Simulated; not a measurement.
`OB(Cl)CF` → `COB(F)Cl`  (isomerisation)

Calculated with an electronic-structure code (gas phase, PBE0-D4/def2-TZVP geometries, no zero-point term in ΔE). CCSD(T)/CBS adds triple-zeta CCSD(T) − MP2 to the extrapolated MP2 energy (def2 sets, frozen cores). Functionals use def2-TZVPP. HSE06 is defined as in plane-wave codes. One conformer a species, not always the lowest.

`OB(Cl)CF`:

Z-matrix (Å, degrees):
```
C
F 1 1.378
B 1 1.580 2 114.3
H 1 1.099 2 108.1 3 -122.5
H 1 1.099 2 108.1 3 122.5
Cl 3 1.749 1 121.0 2 0.3
O 3 1.349 1 121.4 2 -179.8
H 7 0.961 3 114.5 1 0.1
```

`COB(F)Cl`:

Z-matrix (Å, degrees):
```
C
O 1 1.414
H 1 1.091 2 111.7
H 1 1.091 2 108.6 3 -120.9
H 1 1.090 2 108.2 3 120.8
B 2 1.333 1 126.0 3 5.7
Cl 6 1.765 2 124.1 1 -0.3
F 6 1.320 2 118.3 1 179.8
```

Question: Is it downhill or uphill in electronic energy at CCSD(T)/CBS, and by how much? (Estimate.)

Answer: the program gave: Downhill: ΔE = -1.56 eV.

Question: What do these levels give: B97M-V, HSE06-D4, BHLYP-D4, ωB97X-V, ωB97M-V, PBE-QIDH, revPBE, HF/def2-SVP, CCSD(T)/def2-SVP, HF/def2-TZVPP, CCSD(T)/def2-TZVPP, CCSD/CBS(def2)? (Estimate.)

Answer: Computed: B97M-V -1.57, HSE06-D4 -1.51, BHLYP-D4 -1.62, ωB97X-V -1.53, ωB97M-V -1.53, PBE-QIDH -1.57, revPBE -1.44, HF/def2-SVP -1.73, CCSD(T)/def2-SVP -1.71, HF/def2-TZVPP -1.68, CCSD(T)/def2-TZVPP -1.58, CCSD/CBS(def2) -1.57 eV.

Largest T1 diagnostic among the species: 0.012.

Leaving LDA and LC-ωPBE aside and taking each functional with its dispersion term where it has one, the values, not all of them listed here, spread over 0.16 eV, from BHLYP-D4 to revPBE-D4. LDA lies −0.06 eV from PBE without D4. In def2-TZVPP, CCSD(T) changes the Hartree–Fock value by +0.10 eV (the triples alone add +0.01 eV) and MP2 changes it by +0.06 eV. From BLYP to BHLYP (50 % exact exchange), in def2-TZVPP and without D4, ΔE moves by −0.09 eV.

Wall-clock times of runs on species here (8 atoms): revPBE-D4/def2-TZVPP single point (2 runs), 2 to 2.1 s each; LC-wPBE/def2-TZVPP single point, 2.6 s; BHLYP-D4/def2-TZVPP single point (2 runs), 3 to 3.2 s each; wB97X-V/def2-TZVPP single point (2 runs), 6.5 to 8.5 s each; PBE0-D4/def2-TZVP relaxation (2 runs), 29 to 34 s each; PBE0-D4/def2-TZVP vibrational analysis (2 runs), 1.9 to 2 min each. They ran on 2 threads of Arm Neoverse V2 (where recorded). Some hosts were shared, and the program was a development build.
